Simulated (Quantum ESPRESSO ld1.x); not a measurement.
Fm LXXXVIII, configuration [Ne] 3s2 3p1 (the NIST ground configuration). All-electron calculation, Dirac Kohn-Sham, PBEsol, spin-unpolarised, spherical densities, point nucleus; open shells are shared between the two j in proportion to 2j + 1. Program: ld1.x of Quantum ESPRESSO 7.5.

Spin-orbit splittings of the eigenvalues, e(l+1/2) - e(l-1/2), with zeta = 2 splitting/(2l+1) and mean radii in bohr:

shell  occ.  splitting (eV)  zeta (eV)  <r> j=l-1/2  <r> j=l+1/2
2p        6            6003       4002      0.03902      0.05006
3p        1            1662       1108       0.1119       0.1285

Time and hardware: the run behind this took 0.57 s (wall time) on one thread (processor not recorded).
